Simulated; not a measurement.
Isolated molecules relaxed with PBE0-D4/def2-TZVP; ΔE leaves out vibrations. CCSD(T)/CBS adds triple-zeta CCSD(T) − MP2 to the extrapolated MP2 energy (def2 sets, frozen cores). This one scheme is used for every species. Functionals use def2-TZVPP. For Se outer-core shells are correlated without core-valence functions, which leaves a few kJ/mol of doubt a bond. Scalar relativity is left out up to krypton. One conformer a species, not always the lowest.

`C[Se]BCl` + `FC(F)F` → `C[Se]C(F)(F)F` + `BCl`  (formal exchange of groups at the Se–B bond)

Problem. Is it downhill or uphill in electronic energy at CCSD(T)/CBS, and by how much? (Estimate.)

Solution. The calculation gave: Uphill: ΔE = +33.0 kcal/mol.

Problem. What do these levels give: B97M-V, BHLYP-D4, r2SCAN, LC-ωPBE, SCS-MP2/def2-TZVPP, HF/def2-QZVPP? (An estimate is asked.)

Solution. Computed: B97M-V 32.7, BHLYP-D4 32.4, r2SCAN 32.4, LC-ωPBE 31.9, SCS-MP2/def2-TZVPP 33.4, HF/def2-QZVPP 32.1 kcal/mol.

Largest T1 diagnostic among the species: 0.012.

In def2-TZVPP, CCSD(T) changes the Hartree–Fock value by +1.0 kcal/mol (the triples alone add +0.1 kcal/mol) and MP2 changes it by +2.5 kcal/mol. At CCSD(T), def2-SVP lies +1.2 kcal/mol from the extrapolated value and def2-TZVPP +0.3 kcal/mol. From r2SCAN to r2SCAN0 (25 % exact exchange), in def2-TZVPP and without D4, ΔE moves by +0.9 kcal/mol.

Wall times of runs on species here (4 to 9 atoms): LC-wPBE/def2-TZVPP single point (2 runs), 0.7 to 2 s each on 4 threads; PBE0-D4/def2-TZVP vibrational analysis (4 runs), 3.1 s to 2.4 min each on 2 to 4 threads. They ran on Arm Neoverse V1 or Arm Neoverse V2 (where recorded). Some hosts were shared, so the times are rough. The program was a development build.
